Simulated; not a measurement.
Geometry (Å), basis aug-cc-pVDZ:
```xyz
2

Ga     0.00000     0.00000    -0.05278
H      0.00000     0.00000     1.63627
```

Output of a run of the program:

```
WARN dft: RAYON_NUM_THREADS=1 ignored (pool sized by the plan → 1); use --threads N
Functional definition: HF
integrals: 0.02 GiB planned
493 factors; integrals over basis functions are off by at most 5.8e-4 eV
mean field: 0.10 GiB planned
mean field evaluation 1: about -52346.2921 eV, gradient 4.9e0 eV
mean field evaluation 2: about -52346.2926 eV, gradient 4.9e0 eV
mean field evaluation 4: about -52346.8845 eV, gradient 8.0e-1 eV
mean field evaluation 8: about -52346.9183 eV, gradient 1.7e-2 eV
mean field evaluation 16: about -52346.8843 eV, gradient 8.0e-1 eV
mean field evaluation 32: about -52346.9156 eV, gradient 3.3e-1 eV
mean field evaluation 64: about -52346.1922 eV, gradient 4.7e0 eV
mean field evaluation 96: about -52343.7494 eV, gradient 2.6e-1 eV
mean field evaluation 128: about -52343.7646 eV, gradient 4.7e-2 eV
mean field -52346.91826235 eV, -1923.7137641257 hartree, gradient 2.8e-6 eV, S^2 2.021987; 3 other end points of the search recorded, 0 dependent functions left out
determinant -52346.91826235 eV, -1923.7137641257 hartree, with singles and doubles -52348.32203477 eV, -1923.7653518106 hartree
determinant -52343.76465146 eV, -1923.5978710632 hartree, with singles and doubles -52345.21434966 eV, -1923.6511464894 hartree
14 core orbitals not correlated
reference -52346.91826235 eV, -1923.7137641257 hartree; 3, 1 occupied and 28, 30 virtual orbitals, 493 factors
second order -0.98212830 eV of doubles, -0.00000000 eV of singles
coupled cluster: 0.07 GiB planned
cycle   1  -1.39437815 eV  change   -5.3e-2 eV  update   1.7e-2
cycle   2  -1.39956748 eV  change   -5.2e-3 eV  update   6.8e-3
cycle   3  -1.40366634 eV  change   -4.1e-3 eV  update   2.4e-3
cycle   4  -1.40495733 eV  change   -1.3e-3 eV  update   9.5e-4
cycle   5  -1.40522226 eV  change   -2.6e-4 eV  update   4.1e-4
cycle   6  -1.40529379 eV  change   -7.2e-5 eV  update   1.6e-4
cycle   7  -1.40530671 eV  change   -1.3e-5 eV  update   5.0e-5
cycle   8  -1.40530040 eV  change    6.3e-6 eV  update   1.4e-5
cycle   9  -1.40529816 eV  change    2.2e-6 eV  update   4.3e-6
perturbative correction -0.02968871 eV, -0.0010910398 hartree
Total energy: -52348.35324921 eV, -1923.7664989203 hartree
```

**Question.** Write an input that produces this run.

**Answer.** The run is triplet GaH (S² near 2, two unpaired electrons), an excited state; the molecule's ground state is a closed-shell singlet. Several inputs could match; the one computed here: 
Input:
```yaml
crystal:
  periodic: [false, false, false]
  atoms:
    - {symbol: Ga, position_ang: [-0.00000000, -0.00000000, -0.05278277]}
    - {symbol: H, position_ang: [0.00000000, 0.00000000, 1.63626580]}
basis:
  gaussian:
    orbitals: aug-cc-pVDZ
magnetization: {spin_polarized: true, initial_magnetization: 2}
correlation: {method: ccsd_t, electrons: outside_noble_gas}
```
